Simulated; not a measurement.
Consider the substitution at a C–In bond: `[F][InH][CH2]I` + H–F → `FCI` + `[F][InH2]`.

Calculated with an electronic-structure code (gas phase, PBE0-D4/def2-TZVP geometries, no zero-point term in ΔE). CBS: MP2 limit from def2 TZ/QZ plus the TZ coupled-cluster correction, frozen cores. This one scheme is used for every species. DFT in def2-TZVPP. Elements past krypton have def2 core potentials. For I, In outer-core shells are correlated without core-valence functions, which leaves a few kJ/mol of doubt a bond. Each species was taken in one conformer, which may not be the lowest.

`[F][InH][CH2]I`:

```xyz
7

F    -1.153    1.127    1.912
In   -0.600   -0.454    0.891
C     0.210    0.222   -0.966
I     2.323    0.185   -0.536
H    -0.807   -1.918    1.723
H    -0.038    1.255   -1.193
H     0.066   -0.418   -1.831
```

H–F:

Cartesian coordinates in Å:
```
F -0.103 -0.278 0.351
H 0.103 0.278 -0.351
```

`FCI`:

Z-matrix (Å, degrees):
```
C
F 1 1.353
I 1 2.142 2 111.0
H 1 1.088 2 109.9 3 117.7
H 1 1.088 2 109.9 3 -117.7
```

`[F][InH2]`:

Cartesian coordinates in Å:
```
F -0.456 -1.063 -1.336
In 0.050 0.117 0.147
H -0.622 1.665 -0.072
H 1.028 -0.718 1.261
```

| level | ΔE (kcal/mol) |
| --- | --- |
| r2SCAN | 16.7 |
| RPA@PBE/def2-TZVPP | 19.6 |

Problem. What does CCSD(T)/CBS give? (An estimate is asked.)

Solution. The program gave: +23.7 kcal/mol. The listed levels differ from it by -7.0, -4.1 kcal/mol.

Largest T1 diagnostic among the species: 0.016.

At CCSD(T), def2-SVP lies −7.4 kcal/mol from the extrapolated value and def2-TZVPP −2.4 kcal/mol. From BLYP to BHLYP (50 % exact exchange), in def2-TZVPP and without D4, ΔE moves by +1.9 kcal/mol. The D4 term adds +1.8 kcal/mol with B3LYP and +1.0 kcal/mol with PBE0; it sums over pairs of atoms, weighted by their polarisabilities, and B3LYP, whose exchange is more repulsive, gets the larger term.

B3LYP here is the variant with VWN-RPA as its local correlation; programs differ in this.

CCSD(T)/CBS has its own doubt, a few kJ/mol and more with outer-core shells, so smaller differences from it don't rank the levels.

Wall-clock times of runs on species here (2 to 7 atoms): CCSD(T)/def2-SVP single point (4 runs), 0.15 to 14 s each; PBE0-D4/def2-TZVPP single point (4 runs), 0.15 to 5.5 s each; CCSD(T)/def2-TZVPP single point (4 runs), 0.25 s to 6.2 min each; PBE0-D4/def2-TZVP relaxation (4 runs), 0.76 s to 2 min each; PBE0-D4/def2-TZVP vibrational analysis (4 runs), 1.2 s to 3.4 min each. They ran on 2 threads of Arm Neoverse V1 (where recorded). Some hosts were shared, and the program was a development build.
